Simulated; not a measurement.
Saddle point of C$_{2}$H$_{8}$GaN, closed shell (C₂H₈GaN ([CH3][Ga]([CH3])[NH2]) → C₂H₅Ga ([CH2][Ga][CH3]) + NH₃ (still joined by a long Ga–N bond); bonds formed: N2–H4; bonds broken: C3–H4; bonds weakened to dative contacts: Ga1–N2), PBE0-D4/def2-TZVP structure:

Ga1  (-0.315, -0.316, -0.193)
N2  (1.113, 0.576, 0.998)
C3  (1.142, -1.440, -0.606)
H4  (1.655, -0.273, 0.225)
C5  (-1.949, 0.727, -0.434)
H6  (1.162, 0.486, 2.006)
H7  (1.409, 1.514, 0.751)
H8  (1.354, -2.133, 0.218)
H9  (1.226, -1.957, -1.560)
H10  (-2.636, 0.249, -1.133)
H11  (-1.709, 1.727, -0.802)
H12  (-2.452, 0.840, 0.529)
(Å)

Energies are electronic, without zero-point energy. Barriers and step energies count from the start structure reached by relaxing down the imaginary mode; all methods use the PBE0-D4 structures, on which another method's saddle can fall below an end. Program: an electronic-structure code. Basis: def2-TZVPP, with def2-QZVPP for the basis limit. Cores are frozen in the correlated methods. Filled d shells of the heavier atoms are correlated. The def2 sets are not built for correlating such inner shells, so the correlated values are less sure here. B3LYP uses VWN-RPA correlation. Extrapolation: Hartree–Fock as exp(−7.88 √X), correlation as X^−2.97.

```
      method  barrier (kJ/mol)  step energy (kJ/mol)
       SPW92                 ?                 179.7
      PBE-D4             244.9                 182.2
     BLYP-D4                 ?                 181.7
   r2SCAN-D4             264.1                 190.7
      B97M-V             273.9                 191.9
     PBE0-D4             267.7                 194.9
    B3LYP-D4                 ?                 192.3
  r2SCAN0-D4             279.0                 199.3
    BHLYP-D4             300.0                 206.2
CAM-B3LYP-D4             286.0                 201.9
     wB97X-V             289.8                 206.2
     wB97M-V             281.0                 197.0
      B2PLYP             279.2                 193.7
    PBE-QIDH             283.2                 201.5
  RPA on PBE             278.1                 187.4
          HF             343.4                 222.0
         MP2             278.4                 194.1
        CCSD             295.5                 198.1
     CCSD(T)             282.9                 191.0
```

Question: Fill in the withheld barriers. (Judge from chemistry; the value comes from the calculation.)

Answer: Computed: BLYP-D4 255.3; SPW92 229.3; B3LYP-D4 273.6 kJ/mol. Each is the energy of the saddle less that of the start structure, by the same method.

For comparison, the barrier by CCSD(T) at an estimated basis limit (MP2 extrapolated from triple and quadruple zeta, plus CCSD(T) − MP2 in triple zeta) is 283.5 kJ/mol.

No T1 diagnostic of these runs exceeds 0.015. The restricted Hartree–Fock reference is unstable towards an unrestricted one at one or more of these structures.

Labels in which every atom is bracketed show which atoms are joined, not bond orders.

For scale, one of the runs: CCSD(T)/def2-TZVPP, 253 basis functions, launched by `dft run in.yaml --threads 8 --pin off --events-out ev --progress --plain --max-ram 19148MiB`. Time: 120 s of wall clock on 8 CPU threads of an Arm Neoverse V1; the host was shared. Peak host memory: 5.7 GiB.
